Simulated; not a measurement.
`CB(N)B(O)Cl` + PH₃ → `CB(N)P` + `OBCl`  (cleavage of the B–B bond)

Calculated with an electronic-structure code (gas phase, PBE0-D4/def2-TZVP geometries, no zero-point term in ΔE). CCSD(T)/CBS is the MP2 limit (def2-TZVPP, def2-QZVPP) plus CCSD(T) − MP2 in def2-TZVPP, frozen cores. This one scheme is used for every species. DFT in def2-TZVPP. One conformer a species, not always the lowest.

`CB(N)B(O)Cl`:

Z-matrix (Å, degrees):
```
C
B 1 1.570
H 1 1.096 2 110.4
H 1 1.096 2 110.5 3 -115.8
H 1 1.094 2 114.3 3 122.1
N 2 1.392 1 121.1 3 -121.9
B 2 1.714 1 123.5 3 58.1
H 6 1.007 2 122.5 1 -179.9
H 6 1.007 2 123.6 1 -0.0
O 7 1.352 2 120.6 1 178.9
Cl 7 1.788 2 122.1 1 -1.1
H 10 0.963 7 113.9 2 179.9
```

PH₃:

```xyz
4

P     0.214   -0.043   -0.538
H    -0.217   -1.166    0.215
H    -0.948    0.710   -0.226
H     0.951    0.499    0.548
```

`CB(N)P`:

```xyz
11

C    -0.039   -1.424    0.236
B     0.158    0.125    0.045
N     0.434    0.949    1.135
P     0.154    0.875   -1.740
H     0.592   -1.998   -0.450
H     0.175   -1.765    1.254
H    -1.071   -1.705    0.002
H     0.553    1.945    1.073
H     0.532    0.589    2.070
H    -0.434    2.134   -1.447
H    -1.053    0.275   -2.179
```

`OBCl`:

```xyz
5

O     1.017   -0.303    0.012
B    -0.260   -0.070   -0.316
Cl   -1.344    0.781    0.789
H     1.264    0.032    0.881
H    -0.677   -0.439   -1.366
```

(1) Is it downhill or uphill in electronic energy at CCSD(T)/CBS, and by how much? (An estimate is asked.)

(2) What do these levels give: BLYP-D4, B2PLYP, BLYP, CCSD(T)/def2-SVP, SCS-MP2/def2-QZVPP, HF/CBS(def2)? (Best estimate.)

Largest T1 diagnostic among the species: 0.013.

## Answers

(1) The calculation gave: Downhill: ΔE = -29.3 kJ/mol.

(2) The calculation gave: BLYP-D4 -26.6, B2PLYP -30.3, BLYP -27.5, CCSD(T)/def2-SVP -24.7, SCS-MP2/def2-QZVPP -32.0, HF/CBS(def2) -33.0 kJ/mol.

At CCSD(T), def2-SVP lies +4.6 kJ/mol from the extrapolated value and def2-TZVPP +2.2 kJ/mol. Leaving LDA and LC-ωPBE aside and taking each functional with its dispersion term where it has one, the values, not all of them listed here, spread over 6.8 kJ/mol, from PBE-QIDH to BLYP-D4.

Wall times of runs on species here (4 to 12 atoms): BLYP-D4/def2-TZVPP single point (4 runs), 0.6 to 3 s each; CCSD(T)/def2-SVP single point (4 runs), 0.2 to 9.5 s each; LC-wPBE/def2-TZVPP single point (2 runs), 3.1 to 3.5 s each; MP2/def2-QZVPP single point (2 runs), 30 to 31 s each; PBE0-D4/def2-TZVP vibrational analysis (4 runs), 8.5 s to 3.6 min each; CCSD(T)/def2-TZVPP single point (4 runs), 1 s to 7.6 min each. They ran on 2 to 4 threads of Arm Neoverse V2 (where recorded). Some hosts were shared, so the times are rough. The program was a development build.
